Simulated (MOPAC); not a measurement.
MOPAC input (MNDO):

```
MNDO 1SCF CHARGE=-1 GEO-OK AUX(PRECISION=9) THREADS=1
C4H10N

C    -0.44991161 1    1.39431448 1   -0.49332290 1
C    -0.38828975 1   -0.12300563 1   -0.34327953 1
C    -1.71428859 1   -0.69467731 1    0.15517120 1
C     0.80659337 1   -0.52212586 1    0.55240168 1
N     2.02396280 1   -0.08490740 1   -0.02513007 1
H     0.56003119 1    1.73831203 1   -0.72661989 1
H    -0.75924994 1    1.85712399 1    0.45285797 1
H    -1.15654925 1    1.71191139 1   -1.27042991 1
H    -0.16869345 1   -0.54935201 1   -1.33076166 1
H    -1.65690951 1   -1.78341046 1    0.25393514 1
H    -2.54474858 1   -0.45703698 1   -0.52013322 1
H    -1.96368111 1   -0.28621460 1    1.14116079 1
H     0.68190076 1   -1.64211643 1    0.70608689 1
H     0.55129070 1   -0.10864403 1    1.57520187 1
H     2.76424902 1   -0.21325514 1    0.66878965 1
```

From the output:

```
                                                       MOPAC v23.2.5 Linux

          FINAL HEAT OF FORMATION =         13.48328 KCAL/MOL =      56.41403 KJ/MOL

          COSMO AREA              =        125.36 SQUARE ANGSTROMS
          COSMO VOLUME            =        114.91 CUBIC ANGSTROMS

          IONIZATION POTENTIAL    =          1.238402 EV
          HOMO LUMO ENERGIES (EV) =         -1.238  7.909
          NO. OF FILLED LEVELS    =         16
          MOLECULAR WEIGHT        =         72.1297         POINT GROUP:  C1

          MOLECULAR DIMENSIONS (Angstroms)

            Atom       Atom       Distance
            H    15    H    11     5.44595
            H    10    H     8     3.83332
            H     7    H     9     2.70458

          SCF CALCULATIONS        =          1

   ATOM   CHEMICAL          X               Y               Z
  NUMBER   SYMBOL      (ANGSTROMS)     (ANGSTROMS)     (ANGSTROMS)

     1       C         -0.44991161  *   1.39431448  *  -0.49332290  *
     2       C         -0.38828975  *  -0.12300563  *  -0.34327953  *
     3       C         -1.71428859  *  -0.69467731  *   0.15517120  *
     4       C          0.80659337  *  -0.52212586  *   0.55240168  *
     5       N          2.02396280  *  -0.08490740  *  -0.02513007  *
     6       H          0.56003119  *   1.73831203  *  -0.72661989  *
     7       H         -0.75924994  *   1.85712399  *   0.45285797  *
     8       H         -1.15654925  *   1.71191139  *  -1.27042991  *
     9       H         -0.16869345  *  -0.54935201  *  -1.33076166  *
    10       H         -1.65690951  *  -1.78341046  *   0.25393514  *
    11       H         -2.54474858  *  -0.45703698  *  -0.52013322  *
    12       H         -1.96368111  *  -0.28621460  *   1.14116079  *
    13       H          0.68190076  *  -1.64211643  *   0.70608689  *
    14       H          0.55129070  *  -0.10864403  *   1.57520187  *
    15       H          2.76424902  *  -0.21325514  *   0.66878965  *

                             CARTESIAN COORDINATES

   1    C       -0.449911610     1.394314480    -0.493322900
   2    C       -0.388289750    -0.123005630    -0.343279530
   3    C       -1.714288590    -0.694677310     0.155171200
   4    C        0.806593370    -0.522125860     0.552401680
   5    N        2.023962800    -0.084907400    -0.025130070
   6    H        0.560031190     1.738312030    -0.726619890
   7    H       -0.759249940     1.857123990     0.452857970
   8    H       -1.156549250     1.711911390    -1.270429910
   9    H       -0.168693450    -0.549352010    -1.330761660
  10    H       -1.656909510    -1.783410460     0.253935140
  11    H       -2.544748580    -0.457036980    -0.520133220
  12    H       -1.963681110    -0.286214600     1.141160790
  13    H        0.681900760    -1.642116430     0.706086890
  14    H        0.551290700    -0.108644030     1.575201870
  15    H        2.764249020    -0.213255140     0.668789650

           Empirical Formula: C4 H10 N  =    15 atoms

      MOLECULAR POINT GROUP   :   C1

                  EIGENVALUES
 -34.70873 -26.49967 -25.15822 -19.15699 -15.47687 -11.25101 -10.54248 -10.36973
  -9.68195  -8.87001  -8.43301  -7.71217  -7.16658  -6.66115  -3.50998  -1.23840
   7.90858   8.00111   8.38183   8.50665   8.89184   9.12033   9.54323   9.90486
  10.26598  10.51867  10.79095  11.03103  12.90856  14.29680

              NET ATOMIC CHARGES AND DIPOLE CONTRIBUTIONS

  ATOM NO.   TYPE          CHARGE      No. of ELECS.   s-Pop       p-Pop
    1          C           0.057721        3.9423     1.21270     2.72958
    2          C          -0.076635        4.0766     1.21428     2.86235
    3          C           0.053611        3.9464     1.21400     2.73239
    4          C           0.219528        3.7805     1.20453     2.57594
    5          N          -0.746576        5.7466     1.79230     3.95428
    6          H           0.032552        0.9674     0.96745
    7          H          -0.040991        1.0410     1.04099
    8          H          -0.059857        1.0599     1.05986
    9          H           0.005642        0.9944     0.99436
   10          H          -0.025362        1.0254     1.02536
   11          H          -0.050260        1.0503     1.05026
   12          H          -0.030091        1.0301     1.03009
   13          H          -0.162708        1.1627     1.16271
   14          H          -0.152375        1.1524     1.15238
   15          H          -0.024199        1.0242     1.02420
 DIPOLE           X         Y         Z       TOTAL
 POINT-CHG.    -6.180     1.145    -1.087     6.378
 HYBRID        -0.575    -0.491     1.096     1.332
 SUM           -6.755     0.654     0.009     6.787

          ATOMIC ORBITAL ELECTRON POPULATIONS

     Atom    s        px        py        pz
    1  C   1.21270   0.92003   0.94195   0.86760
    2  C   1.21428   0.95157   0.92858   0.98221
    3  C   1.21400   0.93429   0.90594   0.89216
    4  C   1.20453   0.93350   0.82906   0.81338
    5  N   1.79230   0.94496   1.74960   1.25972
    6  H   0.96745
    7  H   1.04099
    8  H   1.05986
    9  H   0.99436
   10  H   1.02536
   11  H   1.05026
   12  H   1.03009
   13  H   1.16271
   14  H   1.15238
   15  H   1.02420

 **********************
 *                    *
 * JOB ENDED NORMALLY *
 *                    *
 **********************

 == MOPAC DONE ==
```

The dipole moment of an ion depends on the origin.

The geometry given is a B3LYP-D3(BJ)/def2-TZVP minimum.
